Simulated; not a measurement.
```xyz
11

C     0.7491    1.7767   -2.4414
C     0.3413    1.1879   -1.4673
Ga   -0.2407    0.1878    0.0647
N    -1.6959    0.8746    0.8942
Si    0.8285   -1.7983    0.8597
H     1.1041    2.3005   -3.2996
H    -2.1259    0.4700    1.7077
H    -2.1679    1.7085    0.5871
H     2.2303   -1.5080    1.2675
H     0.8659   -2.8353   -0.2073
H     0.1111   -2.3646    2.0348
```

The species carries charge 0 and has multiplicity 1.

Q: List the CAM-B3LYP/def2-TZVPP orbital energies in eV. (Estimate.)

A: The calculation gave: Occupied: -10139.55, -1800.81, -1251.20, -1108.50, -1108.40, -1108.38, -390.98, -278.74, -278.42, -151.54, -145.42, -105.03, -104.78, -104.75, -100.74, -100.74, -100.73, -25.56, -24.82, -24.71, -24.69, -24.60, -23.90, -22.23, -16.97, -16.54, -15.02, -14.55, -12.00, -11.27, -11.18, -9.79, -9.64, -9.01, -8.85. Lowest empty: -0.39, 0.98, 1.39, 2.07, 2.19, 2.40, 2.82, 3.17.
